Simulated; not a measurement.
Reactions of Cl2F2H2Si2 (`F[SiH2][Si](F)(Cl)Cl`).

Isolated molecules relaxed with PBE0-D4/def2-TZVP; ΔE leaves out vibrations. CBS: MP2 limit from def2 TZ/QZ plus the TZ coupled-cluster correction, frozen cores. This one scheme is used for every species, atoms too. For atomizations the MP2-based limit and the directly extrapolated one differ by several kJ/mol either way, and by 10 to 25 for some Ge, Se and Sn compounds, so smaller differences from it don't rank the levels. Functionals use def2-TZVPP. Open shells (•) are unrestricted, without spin–orbit coupling. Spin–orbit coupling would lower the free atoms: a little for Cl, F, Si. Bonds to Ge are less sure, by a few kJ/mol each and by 10 to 20 or more in all where they break to atoms, as the def2 sets lack core-valence functions. Scalar relativity is left out up to krypton. Each species was taken in one conformer, which may not be the lowest.

```json
{"reaction": "`F[SiH2][Si](F)(Cl)Cl` → 2 Cl• + 2 F• + 2 H• + 2 Si•", "ωB97M-V (kcal/mol)": "681.6", "PBE0-D4 (kcal/mol)": "673.1", "ωB97X-V (kcal/mol)": "684.7", "PBE-D4 (kcal/mol)": "684.9"}
{"reaction": "`F[SiH2][Si](F)(Cl)Cl` + `N=C=O` → `O=C=N[Si](F)(Cl)Cl` + `F[SiH3]`", "ωB97M-V (kcal/mol)": "-27.1", "PBE0-D4 (kcal/mol)": "-23.3", "ωB97X-V (kcal/mol)": "-25.7", "PBE-D4 (kcal/mol)": "-20.2"}
{"reaction": "`F[SiH2][Si](F)(Cl)Cl` + `[OH][GeH3]` → `F[Si](Cl)(Cl)[O][GeH3]` + `F[SiH3]`", "ωB97M-V (kcal/mol)": "-37.0", "PBE0-D4 (kcal/mol)": "-32.1", "ωB97X-V (kcal/mol)": "-35.5", "PBE-D4 (kcal/mol)": "-28.8"}
{"reaction": "`F[SiH2][Si](F)(Cl)Cl` + `O[SiH](Cl)Cl` → `F[SiH2]O[SiH](Cl)Cl` + `F[SiH](Cl)Cl`", "ωB97M-V (kcal/mol)": "-34.1", "PBE0-D4 (kcal/mol)": "-29.4", "ωB97X-V (kcal/mol)": "-32.7", "PBE-D4 (kcal/mol)": "-26.4"}
{"reaction": "`F[SiH2][Si](F)(Cl)Cl` + `O[SiH2]O` → `O[SiH2]O[Si](F)(Cl)Cl` + `F[SiH3]`", "ωB97M-V (kcal/mol)": "-35.1", "PBE0-D4 (kcal/mol)": "-30.5", "ωB97X-V (kcal/mol)": "-33.7", "PBE-D4 (kcal/mol)": "-27.2"}
{"reaction": "`F[SiH2][Si](F)(Cl)Cl` + H₂ → `F[Si]([SiH3])(Cl)Cl` + H–F", "ωB97M-V (kcal/mol)": "22.7", "PBE0-D4 (kcal/mol)": "20.4", "ωB97X-V (kcal/mol)": "22.6", "PBE-D4 (kcal/mol)": "20.9"}
{"reaction": "`F[SiH2][Si](F)(Cl)Cl` + HCl → `F[Si](Cl)(Cl)[SiH2]Cl` + H–F", "ωB97M-V (kcal/mol)": "6.8", "PBE0-D4 (kcal/mol)": "4.7", "ωB97X-V (kcal/mol)": "7.2", "PBE-D4 (kcal/mol)": "4.9"}
{"reaction": "`F[SiH2][Si](F)(Cl)Cl` + acetic acid → `CC(=O)O[Si](F)(Cl)Cl` + `F[SiH3]`", "ωB97M-V (kcal/mol)": "-24.9", "PBE0-D4 (kcal/mol)": "-19.8", "ωB97X-V (kcal/mol)": "-23.4", "PBE-D4 (kcal/mol)": "-17.3"}
{"reaction": "`F[SiH2][Si](F)(Cl)Cl` + NH₃ → `N[Si](F)(Cl)Cl` + `F[SiH3]`", "ωB97M-V (kcal/mol)": "-21.9", "PBE0-D4 (kcal/mol)": "-17.6", "ωB97X-V (kcal/mol)": "-20.4", "PBE-D4 (kcal/mol)": "-15.0"}
{"reaction": "`F[SiH2][Si](F)(Cl)Cl` + `CN[SiH2]F` → `CN([SiH2]F)[SiH2]F` + `F[SiH](Cl)Cl`", "ωB97M-V (kcal/mol)": "-22.1", "PBE0-D4 (kcal/mol)": "-17.8", "ωB97X-V (kcal/mol)": "-20.3", "PBE-D4 (kcal/mol)": "-15.9"}
```

(1) Give the CCSD(T)/CBS values in the same order. (Estimate.)

Largest T1 diagnostic: 0.018, for `N=C=O`.

Answers

(1) Computed: 683.3, -26.8, -36.7, -34.4, -34.8, 22.0, 6.0, -24.7, -20.7, -21.9 kcal/mol.

Wall times of runs on species here (2 to 13 atoms): PBE-D4/def2-TZVPP single point (22 runs), 0.1 to 13 s each on 2 to 4 threads, plus one NVIDIA H100 GPU for 4 of the runs; PBE0-D4/def2-TZVPP single point (22 runs), 0.05 to 11 s each on 2 to 4 threads, plus one NVIDIA H100 GPU for 4 of the runs; wB97X-V/def2-TZVPP single point (22 runs), 0.15 to 14 s each on 2 to 4 threads, plus one NVIDIA H100 GPU for 4 of the runs; wB97M-V/def2-TZVPP single point (22 runs), 0.15 to 17 s each on 2 to 4 threads, plus one NVIDIA H100 GPU for 4 of the runs; PBE0-D4/def2-TZVP relaxation (22 runs), 0.15 s to 4 min each on 2 to 4 threads, plus one NVIDIA H100 GPU for 4 of the runs; PBE0-D4/def2-TZVP vibrational analysis (17 runs), 0.15 s to 3.2 min each on 2 to 4 threads, plus one NVIDIA H100 GPU for 2 of the runs. They ran on various AMD EPYC, Arm Neoverse and Intel Xeon processors (where recorded). Some hosts and some GPUs were shared with other jobs. The program was a development build.
